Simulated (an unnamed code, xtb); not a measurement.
**Relative energy of two isomers of C6H5ClO**

We compare a, `O=C1C=CCC=C1Cl`, a singlet, with b, `C=Cc1occc1Cl`, a singlet. Both are isolated molecules in the gas phase, relaxed with PBE0-D3(BJ)/def2-SVP; each stands in its lowest conformer found.

Energies in hartree; the thermal terms are from GFN2-xTB frequencies at re-optimised GFN2-xTB minima (ideal gas, soft modes damped towards free rotors, one conformer each, 298.15 K, 1 atm) and include the zero-point energy:

|  | a | b |
| --- | --- | --- |
| E, CCSD(T)/def2-SVP | −765.259796 | −765.242435 |
| E, MP2/def2-SVP | −765.162978 | −765.149245 |
| E, MP2/def2-TZVPP | −765.934321 | −765.921152 |
| zero-point energy | 0.090890 | 0.090984 |
| H(298 K) − E | 0.098968 | 0.099216 |
| G(298 K) − E | 0.058869 | 0.058718 |

Q: Correct the CCSD(T) difference for the basis set by the MP2 change, then work out ΔE, ΔE₀, ΔH and ΔG for a → b in kcal/mol (1 Eh = 627.51 kcal/mol) and the equilibrium ratio [b]/[a].

A: 1. Differences b − a: CCSD(T) +0.017361, MP2 in the small set +0.013733, MP2 in the large set +0.013169 Eh.
2. ΔE = +0.017361 + (+0.013169 − (+0.013733)) = +0.016797 Eh = +10.54 kcal/mol.
3. ΔE₀ = ΔE + ΔZPE = +0.016797 + (+0.000094) Eh = +10.60 kcal/mol.
4. ΔH = ΔE + (+0.000248) Eh = +10.70 kcal/mol.
5. ΔG = ΔE + (−0.000151) Eh = +10.45 kcal/mol, so ΔS = (ΔH − ΔG)/T = +3.5 J/(mol K).
6. kT = 0.9442 mEh, so K = [b]/[a] = exp(−ΔG/kT) = exp(−17.63) ≈ 2.2 × 10^−8.

Structure a is favoured at this temperature. An error of 1 kcal/mol in ΔG would change K by a factor of 5.4. HF/STO-3G found them nearly level. GFN2-xTB gave ΔE the other sign. Mirror images and further conformers aren't counted.

As drawn, b has 2 C∷O, 3 C∷C in place of 1 C=O, 3 C–C, 1 C=C (∷ is an aromatic bond). Structure a has a 6-membered ring, b a 5-membered ring (with an aromatic ring).

Other levels gave ΔE = −6.0 (GFN2-xTB); +0.5 (HF/STO-3G, GFN2-xTB geometries); +9.7 (r2SCAN-D4/def2-SVP, GFN2-xTB geometries); +9.6 (PBE0-D3(BJ)/def2-SVP); +14.1 (HF/def2-SVP); +8.6 (MP2/def2-SVP); +10.9 (CCSD(T)/def2-SVP) kcal/mol. The correlated steps freeze 12 core orbitals. Programs: unnamed code, xtb 6.7.1.

Wall times with 13 atoms in the input: unnamed code (10 runs), 0.18 to 25 s each. They ran on 4 threads of Arm Neoverse V2. The times give a sense of scale. The hosts were shared with other jobs. The unnamed code was a development build.
